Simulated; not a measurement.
H2NS, SMILES `N[S+]` (lower singlet) (charge 1, multiplicity 1). This singlet lies 0.64 eV below the relaxed triplet at the level composite: frozen-core CCSD(T) with HF/cc-pVQZ and the correlation energy extrapolated as X^-3 from cc-pVTZ and cc-pVQZ, plus CCSDT(Q) minus CCSD(T) in cc-pVDZ.

Cartesian coordinates (Å):
```xyz
4

N     -0.1133     0.0053    -0.0011
S      1.4342    -0.0666     0.0143
H     -0.6201     0.8976    -0.0080
H     -0.7007    -0.8363    -0.0052
```
Charge +1, spin multiplicity 1.

The restricted HF start is unstable towards unrestricted orbitals.

Task: Give the natural occupations of the active orbitals, the CASSCF energy and the corrected energy for frozen-core fic-MRCISD+Q@CASSCF(2e,2o)/cc-pVTZ // B3LYP-D3(BJ)/def2-TZVP.

Result: 
| Property | Value |
|---|---|
| natural occupations | 1.89, 0.11 |
| CASSCF energy | -452.8798 Ha |
| corrected energy | -453.2481 Ha |
| weight of the reference | 0.901 |
